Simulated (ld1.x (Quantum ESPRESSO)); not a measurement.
PBEsol RRKJ dataset for Ra, scalar-relativistic all-electron reference.

ld1.x (Quantum ESPRESSO) 7.5 was run on this input:

```
&input
   title='Ra', zed=88., rel=1, dft='PBESOL', iswitch=3,
   config='[Rn] 6d0 7s1 7p0',
   nld=3, rlderiv=4.55, eminld=-3.0, emaxld=5.0, deld=0.02
 /
 &inputp
   pseudotype=2, tm=.false., lloc=0,
   nlcc=.true., new_core_ps=.true., rcore=3.35,
   file_pseudopw='Ra.UPF', file_wfcaegen='ae.wfc', file_wfcncgen='nc.wfc', file_beta='beta', file_chi='chi'
 /
3
7P  2  1   0.00   0.00  3.40  3.40  0.0
6D  3  2   0.00   0.00  4.20  4.20  0.0
7S  1  0   1.00   0.00  3.50  3.50  0.0
 &test
   configts(1)='6d0 7s1 7p0'
 /
```

Command:

```bash
ld1.x < Ra.in > Ra.out
```

Resulting log (shortened: banner, matrices, multipoles, cross overlaps and the repeated all-electron block are left out):

```
[... start of the log left out ...]
     s(4P/4P) =  1.000000  <r> =   0.3688  <r2> =    0.1544  r(max) =   0.3448
     s(3D/3D) =  1.000000  <r> =   0.1463  <r2> =    0.0250  r(max) =   0.1207
     s(5S/5S) =  1.000000  <r> =   0.7313  <r2> =    0.5978  r(max) =   0.6857
     s(5P/5P) =  1.000000  <r> =   0.8255  <r2> =    0.7653  r(max) =   0.7673
     s(4D/4D) =  1.000000  <r> =   0.3843  <r2> =    0.1701  r(max) =   0.3491
     s(6S/6S) =  1.000000  <r> =   1.6712  <r2> =    3.1232  r(max) =   1.5071
     s(5D/5D) =  1.000000  <r> =   0.9959  <r2> =    1.1301  r(max) =   0.8804
     s(4F/4F) =  1.000000  <r> =   0.3877  <r2> =    0.1772  r(max) =   0.3081
     s(6P/6P) =  1.000000  <r> =   2.0815  <r2> =    4.8819  r(max) =   1.8407
     s(6D/6D) =  1.000000  <r> =   3.5530  <r2> =   14.6823  r(max) =   2.8156
     s(7S/7S) =  1.000000  <r> =   4.2756  <r2> =   20.4443  r(max) =   3.8006
     s(7P/7P) =  1.000000  <r> =   5.6643  <r2> =   35.8812  r(max) =   5.0666

     ------------------------ End of All-electron run ------------------------

     --------------------- Generating NC pseudopotential ---------------------

      Generating local pot.: lloc=0, matching radius rcloc =   3.5000

      Computing core charge for nlcc:

       r > 3.35 : true rho core
      Core charge pseudized with two Bessel functions
      Integrated core pseudo-charge :   7.69
     Message from routine compute phi:
     negative determinant

      ld=   0.881018 f2ae  0.186382 faenor  0.079944
           1        1288        1287   99.252110668426212

 %%%%%%%%%%%%%%%%%%%%%%%%%%%%%%%%%%%%%%%%%%%%%%%%%%%%%%%%%%%%%%%%%%%%%%%%%%%%%%
     Error in routine compute_chi (1):
     n is too large
 %%%%%%%%%%%%%%%%%%%%%%%%%%%%%%%%%%%%%%%%%%%%%%%%%%%%%%%%%%%%%%%%%%%%%%%%%%%%%%

     stopping ...
```

The run stopped because the Bessel-function wave could not be built (negative determinant in compute_phi), and the routine for χ then failed on it.

The run took about 0.13 s on one core of a shared server CPU.
